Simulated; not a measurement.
## Nudged elastic band run: H7OW

Input file:

```yaml
crystal:
  periodic: [false, false, false]
  atoms:
    - { symbol: W, position_ang: [0.155355, -0.005309, 0.922356] }
    - { symbol: H, position_ang: [-1.136267, -1.071662, 1.268102] }
    - { symbol: H, position_ang: [0.756833, -1.589411, 0.588798] }
    - { symbol: H, position_ang: [-1.411386, 0.557966, 0.52663] }
    - { symbol: H, position_ang: [-0.763307, -0.4628, -0.800338] }
    - { symbol: H, position_ang: [-0.282723, -1.12008, -0.689281] }
    - { symbol: H, position_ang: [0.250389, 1.106101, -0.387048] }
    - { symbol: O, position_ang: [1.0489, 0.737169, 2.406036] }
    - { symbol: H, position_ang: [0.867806, 1.046928, 3.311845] }
magnetization:
  spin_polarized: true
  initial_magnetization: 1
basis:
  gaussian: { orbitals: def2-SVP }
hamiltonian:
  xc: blyp
  dispersion: d4
neb:
  order_check: false
  images: 7
  f_tol: 0.05
  max_iterations: 60
  final_atoms:
    - { symbol: W, position_ang: [-0.20069433, 0.03986346, -0.18542446] }
    - { symbol: H, position_ang: [0.00602623, -1.12416964, 2.4945493] }
    - { symbol: H, position_ang: [1.20354025, -0.73696536, 0.36776064] }
    - { symbol: H, position_ang: [0.99268613, 0.94008178, 0.61887379] }
    - { symbol: H, position_ang: [-0.94945109, 1.35866861, 0.62600329] }
    - { symbol: H, position_ang: [-0.57230834, -1.59957162, 0.17716842] }
    - { symbol: H, position_ang: [-0.22105303, 0.29983423, -1.92171853] }
    - { symbol: O, position_ang: [-0.57329286, -0.37498561, 2.24880348] }
    - { symbol: H, position_ang: [-0.19985297, 0.39614616, 2.72108407] }
  initial_path:
    images:
      - { positions_ang: [[0.155355, -0.005309, 0.922356], [-1.136267, -1.071662, 1.268102], [0.756833, -1.589411, 0.588798], [-1.411386, 0.557966, 0.52663], [-0.763307, -0.4628, -0.800338], [-0.282723, -1.12008, -0.689281], [0.250389, 1.106101, -0.387048], [1.0489, 0.737169, 2.406036], [0.867806, 1.046928, 3.311845]] }
      - { positions_ang: [[0.07986448, -0.03686114, 0.69154969], [-0.79910555, -0.75650163, 1.42843842], [0.95374909, -1.23336215, 0.36334668], [-1.09971734, 0.80978275, 0.32443906], [-1.03190814, -0.37155488, -0.52243631], [-0.24416796, -1.29712703, -0.44686194], [0.07278265, 0.72674016, -0.70747604], [0.89944883, 0.65340221, 2.59946699], [0.65465394, 0.70438372, 3.41663345]] }
      - { positions_ang: [[0.00437395, -0.06841328, 0.46074337], [-0.4619441, -0.44134127, 1.58877484], [1.15066519, -0.8773133, 0.13789537], [-0.78804868, 1.06159951, 0.12224812], [-1.30050928, -0.28030977, -0.24453462], [-0.20561292, -1.47417407, -0.20444288], [-0.1048237, 0.34737931, -1.02790409], [0.74999765, 0.56963542, 2.79289798], [0.44150188, 0.36183944, 3.5214219]] }
      - { positions_ang: [[-0.07111657, -0.09996542, 0.22993706], [-0.12478265, -0.1261809, 1.74911126], [1.34758128, -0.52126444, -0.08755595], [-0.47638001, 1.31341626, -0.07994281], [-1.56911042, -0.18906465, 0.03336707], [-0.16705787, -1.6512211, 0.03797619], [-0.28243005, -0.03198153, -1.34833213], [0.60054648, 0.48586864, 2.98632897], [0.22834981, 0.01929516, 3.62621035]] }
      - { positions_ang: [[-0.14660709, -0.13151756, -0.00086925], [0.2123788, 0.18897946, 1.90944768], [1.54449737, -0.16521559, -0.31300726], [-0.16471135, 1.56523301, -0.28213375], [-1.83771156, -0.09781953, 0.31126876], [-0.12850283, -1.82826814, 0.28039525], [-0.4600364, -0.41134238, -1.66876018], [0.45109531, 0.40210185, 3.17975996], [0.01519775, -0.32324912, 3.7309988]] }
      - { positions_ang: [[-0.1601289, -0.08867231, -0.04700805], [0.16079066, -0.13930781, 2.05572309], [1.45925809, -0.30815303, -0.14281529], [0.12463802, 1.40894521, -0.05688187], [-1.61564644, 0.2663025, 0.38995239], [-0.23945421, -1.77109401, 0.25458854], [-0.40029056, -0.23354822, -1.73199977], [0.19499827, 0.20782999, 2.94702084], [-0.03856493, -0.1434003, 3.47852012]] }
      - { positions_ang: [[-0.17365071, -0.04582705, -0.09314686], [0.10920251, -0.46759509, 2.20199849], [1.37401881, -0.45109048, 0.02737669], [0.41398739, 1.2526574, 0.16837002], [-1.39358132, 0.63042454, 0.46863603], [-0.35040559, -1.71391988, 0.22878184], [-0.34054471, -0.05575407, -1.79523935], [-0.06109877, 0.01355812, 2.71428172], [-0.09232761, 0.03644852, 3.22604143]] }
      - { positions_ang: [[-0.18717252, -0.0029818, -0.13928566], [0.05761437, -0.79588237, 2.3482739], [1.28877953, -0.59402792, 0.19756867], [0.70333676, 1.09636959, 0.3936219], [-1.17151621, 0.99454657, 0.54731966], [-0.46135696, -1.65674575, 0.20297513], [-0.28079887, 0.12204008, -1.85847894], [-0.31719582, -0.18071374, 2.4815426], [-0.14609029, 0.21629734, 2.97356275]] }
      - { positions_ang: [[-0.20069433, 0.03986346, -0.18542446], [0.00602623, -1.12416964, 2.4945493], [1.20354025, -0.73696536, 0.36776064], [0.99268613, 0.94008178, 0.61887379], [-0.94945109, 1.35866861, 0.62600329], [-0.57230834, -1.59957162, 0.17716842], [-0.22105303, 0.29983423, -1.92171853], [-0.57329286, -0.37498561, 2.24880348], [-0.19985297, 0.39614616, 2.72108407]] }
```

Command:

```bash
$ dft run input.yaml --threads 2 --pin off --max-ram 3072MiB --backend cpu --events-out ev --progress --plain --runs-dir out
```

Output, in part (warnings, iteration lines):

```
NEB end point (image 0): max|allowed force component| = 2.509e-2 eV/Å (the criterion of neb.relax_end_points is 1.000e-2)
NEB end point (image 8): max|allowed force component| = 9.335e-3 eV/Å (the criterion of neb.relax_end_points is 1.000e-2)
NEB iter   1: max|band force component| = 1.529e2 eV/Å  barrier→ = 27.6568 eV  barrier← = 26.1269 eV  Δτ_max = 0.2000 Å  (1617 SCF iters)
NEB iter   2: max|band force component| = 2.289e1 eV/Å  barrier→ = 6.1600 eV  barrier← = 4.6301 eV  Δτ_max = 0.2000 Å  (426 SCF iters)
NEB iter   3: max|band force component| = 1.622e1 eV/Å  barrier→ = 4.9824 eV  barrier← = 3.4525 eV  Δτ_max = 0.2000 Å  (305 SCF iters)
NEB iter   4: max|band force component| = 6.462e0 eV/Å  barrier→ = 4.0912 eV  barrier← = 2.5613 eV  Δτ_max = 0.2000 Å  (294 SCF iters)
NEB iter   5: max|band force component| = 3.312e0 eV/Å  barrier→ = 3.1510 eV  barrier← = 1.6211 eV  Δτ_max = 0.1999 Å  (280 SCF iters)
NEB iter   6: max|band force component| = 3.784e0 eV/Å  barrier→ = 3.2498 eV  barrier← = 1.7199 eV  Δτ_max = 0.1016 Å  (276 SCF iters)
NEB iter   7: max|band force component| = 2.587e0 eV/Å  barrier→ = 3.1699 eV  barrier← = 1.6401 eV  Δτ_max = 0.1024 Å  (279 SCF iters)
NEB iter   8: max|band force component| = 1.529e0 eV/Å  barrier→ = 2.9464 eV  barrier← = 1.4166 eV  Δτ_max = 0.1005 Å  (264 SCF iters)
NEB iter   9: max|band force component| = 1.396e0 eV/Å  barrier→ = 2.8571 eV  barrier← = 1.3273 eV  Δτ_max = 0.1021 Å  (266 SCF iters)
NEB iter  10: max|band force component| = 1.278e0 eV/Å  barrier→ = 2.8445 eV  barrier← = 1.3146 eV  Δτ_max = 0.1018 Å  (257 SCF iters)
NEB iter  11: max|band force component| = 8.144e-1 eV/Å  barrier→ = 2.8022 eV  barrier← = 1.2723 eV  Δτ_max = 0.1021 Å  (263 SCF iters)
NEB iter  12: max|band force component| = 9.016e-1 eV/Å  barrier→ = 2.7348 eV  barrier← = 1.2049 eV  Δτ_max = 0.0509 Å  (262 SCF iters)
NEB iter  13: max|band force component| = 1.074e0 eV/Å  barrier→ = 2.5952 eV  barrier← = 1.0654 eV  Δτ_max = 0.0251 Å  (250 SCF iters)
NEB iter  14: max|band force component| = 1.119e0 eV/Å  barrier→ = 2.4911 eV  barrier← = 0.9612 eV  Δτ_max = 0.0251 Å  (243 SCF iters)
NEB iter  15: max|band force component| = 1.260e0 eV/Å  barrier→ = 2.3783 eV  barrier← = 0.8484 eV  Δτ_max = 0.0251 Å  (244 SCF iters)
NEB iter  16: max|band force component| = 1.374e0 eV/Å  barrier→ = 2.2681 eV  barrier← = 0.7382 eV  Δτ_max = 0.0501 Å  (240 SCF iters)
NEB iter  17: max|band force component| = 1.507e0 eV/Å  barrier→ = 2.0211 eV  barrier← = 0.4912 eV  Δτ_max = 0.1010 Å  (246 SCF iters)
NEB iter  18: max|band force component| = 1.409e0 eV/Å  barrier→ = 1.9892 eV  barrier← = 0.4594 eV  Δτ_max = 0.2000 Å  (252 SCF iters)
NEB iter  19: max|band force component| = 4.094e0 eV/Å  barrier→ = 1.9745 eV  barrier← = 0.4447 eV  Δτ_max = 0.1017 Å  (265 SCF iters)
NEB iter  20: max|band force component| = 1.939e0 eV/Å  barrier→ = 1.9330 eV  barrier← = 0.4032 eV  Δτ_max = 0.2000 Å  (248 SCF iters)
NEB iter  21: max|band force component| = 1.059e0 eV/Å  barrier→ = 1.8208 eV  barrier← = 0.2909 eV  Δτ_max = 0.2000 Å  (266 SCF iters)
NEB iter  22: max|band force component| = 7.930e-1 eV/Å  barrier→ = 1.7420 eV  barrier← = 0.2122 eV  Δτ_max = 0.2000 Å  (261 SCF iters)
NEB iter  23: max|band force component| = 6.069e-1 eV/Å  barrier→ = 1.6938 eV  barrier← = 0.1639 eV  Δτ_max = 0.2000 Å  (253 SCF iters)
NEB iter  24: max|band force component| = 6.822e-1 eV/Å  barrier→ = 1.7651 eV  barrier← = 0.2352 eV  Δτ_max = 0.1016 Å  (250 SCF iters)
NEB iter  25: max|band force component| = 7.817e-1 eV/Å  barrier→ = 1.8447 eV  barrier← = 0.3148 eV  Δτ_max = 0.0505 Å  (242 SCF iters)
NEB iter  26: max|band force component| = 6.501e-1 eV/Å  barrier→ = 1.8746 eV  barrier← = 0.3447 eV  Δτ_max = 0.0509 Å  (235 SCF iters)
NEB iter  27: max|band force component| = 5.253e-1 eV/Å  barrier→ = 1.9283 eV  barrier← = 0.3984 eV  Δτ_max = 0.1002 Å  (236 SCF iters)
NEB iter  28: max|band force component| = 6.584e-1 eV/Å  barrier→ = 2.0491 eV  barrier← = 0.5192 eV  CI = image 4  Δτ_max = 0.1997 Å  (240 SCF iters)
NEB iter  29: max|band force component| = 6.669e-1 eV/Å  barrier→ = 1.9683 eV  barrier← = 0.4384 eV  CI = image 4  Δτ_max = 0.1980 Å  (245 SCF iters)
NEB iter  30: max|band force component| = 6.367e-1 eV/Å  barrier→ = 1.8230 eV  barrier← = 0.2931 eV  CI = image 4  Δτ_max = 0.2000 Å  (243 SCF iters)
NEB iter  31: max|band force component| = 5.643e-1 eV/Å  barrier→ = 1.7323 eV  barrier← = 0.2024 eV  CI = image 4  Δτ_max = 0.2000 Å  (236 SCF iters)
NEB iter  32: max|band force component| = 4.772e-1 eV/Å  barrier→ = 1.6592 eV  barrier← = 0.1293 eV  CI = image 4  Δτ_max = 0.1980 Å  (238 SCF iters)
NEB iter  33: max|band force component| = 4.818e-1 eV/Å  barrier→ = 1.6686 eV  barrier← = 0.1387 eV  CI = image 4  Δτ_max = 0.1000 Å  (243 SCF iters)
NEB iter  34: max|band force component| = 5.527e-1 eV/Å  barrier→ = 1.6838 eV  barrier← = 0.1540 eV  CI = image 4  Δτ_max = 0.0991 Å  (234 SCF iters)
NEB iter  35: max|band force component| = 4.206e-1 eV/Å  barrier→ = 1.6828 eV  barrier← = 0.1529 eV  CI = image 4  Δτ_max = 0.1971 Å  (234 SCF iters)
NEB iter  36: max|band force component| = 5.088e-1 eV/Å  barrier→ = 1.6737 eV  barrier← = 0.1439 eV  CI = image 4  Δτ_max = 0.1997 Å  (237 SCF iters)
NEB iter  37: max|band force component| = 8.516e-1 eV/Å  barrier→ = 1.6578 eV  barrier← = 0.1279 eV  CI = image 4  Δτ_max = 0.1000 Å  (244 SCF iters)
NEB iter  38: max|band force component| = 9.961e-1 eV/Å  barrier→ = 1.6349 eV  barrier← = 0.1051 eV  CI = image 4  Δτ_max = 0.1990 Å  (238 SCF iters)
NEB iter  39: max|band force component| = 1.111e0 eV/Å  barrier→ = 1.6144 eV  barrier← = 0.0846 eV  CI = image 4  Δτ_max = 0.1957 Å  (253 SCF iters)
NEB iter  40: max|band force component| = 1.075e0 eV/Å  barrier→ = 1.6393 eV  barrier← = 0.1094 eV  CI = image 4  Δτ_max = 0.1985 Å  (243 SCF iters)
NEB iter  41: max|band force component| = 1.201e0 eV/Å  barrier→ = 1.6208 eV  barrier← = 0.0909 eV  CI = image 7  Δτ_max = 0.2000 Å  (245 SCF iters)
NEB iter  42: max|band force component| = 8.337e-1 eV/Å  barrier→ = 1.6718 eV  barrier← = 0.1419 eV  CI = image 7  Δτ_max = 0.2000 Å  (253 SCF iters)
NEB iter  43: max|band force component| = 9.719e-1 eV/Å  barrier→ = 1.6779 eV  barrier← = 0.1480 eV  CI = image 7  Δτ_max = 0.2000 Å  (254 SCF iters)
NEB iter  44: max|band force component| = 1.922e0 eV/Å  barrier→ = 2.3042 eV  barrier← = 0.7743 eV  CI = image 3  Δτ_max = 0.2000 Å  (261 SCF iters)
NEB iter  45: max|band force component| = 2.093e0 eV/Å  barrier→ = 2.5698 eV  barrier← = 1.0400 eV  CI = image 3  Δτ_max = 0.2000 Å  (258 SCF iters)
NEB iter  46: max|band force component| = 2.003e0 eV/Å  barrier→ = 2.5466 eV  barrier← = 1.0167 eV  CI = image 3  Δτ_max = 0.2000 Å  (263 SCF iters)
NEB iter  47: max|band force component| = 1.623e0 eV/Å  barrier→ = 2.9030 eV  barrier← = 1.3732 eV  CI = image 3  Δτ_max = 0.2000 Å  (277 SCF iters)
NEB iter  48: max|band force component| = 2.198e0 eV/Å  barrier→ = 3.3311 eV  barrier← = 1.8012 eV  CI = image 3  Δτ_max = 0.1001 Å  (267 SCF iters)
NEB iter  49: max|band force component| = 1.413e0 eV/Å  barrier→ = 3.1205 eV  barrier← = 1.5907 eV  CI = image 3  Δτ_max = 0.2000 Å  (248 SCF iters)
NEB iter  50: max|band force component| = 1.021e0 eV/Å  barrier→ = 2.8812 eV  barrier← = 1.3513 eV  CI = image 3  Δτ_max = 0.1997 Å  (264 SCF iters)
NEB iter  51: max|band force component| = 1.054e0 eV/Å  barrier→ = 2.7663 eV  barrier← = 1.2365 eV  CI = image 3  Δτ_max = 0.1998 Å  (257 SCF iters)
NEB iter  52: max|band force component| = 7.553e-1 eV/Å  barrier→ = 2.7124 eV  barrier← = 1.1826 eV  CI = image 3  Δτ_max = 0.1998 Å  (254 SCF iters)
NEB iter  53: max|band force component| = 8.734e-1 eV/Å  barrier→ = 2.6874 eV  barrier← = 1.1575 eV  CI = image 3  Δτ_max = 0.1001 Å  (261 SCF iters)
NEB iter  54: max|band force component| = 7.342e-1 eV/Å  barrier→ = 2.6631 eV  barrier← = 1.1333 eV  CI = image 3  Δτ_max = 0.1005 Å  (249 SCF iters)
NEB iter  55: max|band force component| = 4.001e-1 eV/Å  barrier→ = 2.6361 eV  barrier← = 1.1063 eV  CI = image 3  Δτ_max = 0.1002 Å  (250 SCF iters)
NEB iter  56: max|band force component| = 4.666e-1 eV/Å  barrier→ = 2.6097 eV  barrier← = 1.0798 eV  CI = image 3  Δτ_max = 0.1009 Å  (241 SCF iters)
NEB iter  57: max|band force component| = 1.281e0 eV/Å  barrier→ = 2.5935 eV  barrier← = 1.0637 eV  CI = image 3  Δτ_max = 0.0505 Å  (243 SCF iters)
NEB iter  58: max|band force component| = 6.539e-1 eV/Å  barrier→ = 2.5925 eV  barrier← = 1.0627 eV  CI = image 3  Δτ_max = 0.1001 Å  (240 SCF iters)
NEB iter  59: max|band force component| = 6.293e-1 eV/Å  barrier→ = 2.5877 eV  barrier← = 1.0578 eV  CI = image 3  Δτ_max = 0.1000 Å  (242 SCF iters)
NEB iter  60: max|band force component| = 6.453e-1 eV/Å  barrier→ = 2.5858 eV  barrier← = 1.0559 eV  CI = image 3  Δτ_max = 0.1008 Å  (243 SCF iters)
Error: NEB band did not converge after 60 iterations: max|band force component| = 6.45e-1 eV/Å (threshold 5.0e-2); raise `neb.max_iterations` in a new run, which can start from the last band evaluated (`neb.initial_path`, with `crystal.atoms` and `neb.final_atoms` set to its first and last images), …
```

It did not converge within its limit. The band didn't meet its force threshold, so its energies are provisional: the largest band force was still 0.65 eV/Å, and over the last iterations the top stayed at 2.59 eV. Neighbouring images lie up to 2.5 Å apart, so the band is torn or far too coarse. Inner images lie below an end point, which means an intermediate or an end that isn't the lowest structure nearby.

Final band (atoms are numbered from 1 in the order of the input):

```
image  path coordinate (Å)  energy (kcal/mol)  W1–H2 (Å)  H5–H6 (Å)  H2–O8 (Å)
    0                 0.00                0.0       1.71       0.82       3.06
    1                 2.16                7.3       1.72       0.86       2.87
    2                 4.33                4.8       1.71       2.08       2.73
    3                 6.49               59.6       1.89       1.92       1.23
    4                 8.76               38.5       2.68       1.88       0.98
    5                11.02               44.5       2.78       2.02       0.97
    6                13.49               36.1       2.91       1.74       0.98
    7                15.97               28.7       2.91       2.90       0.98
    8                18.44               35.3       2.93       3.02       0.98
```

Time of the run: 15 min on 2 threads of Arm Neoverse V2, with other jobs on the host, peak memory 0.2 GiB.
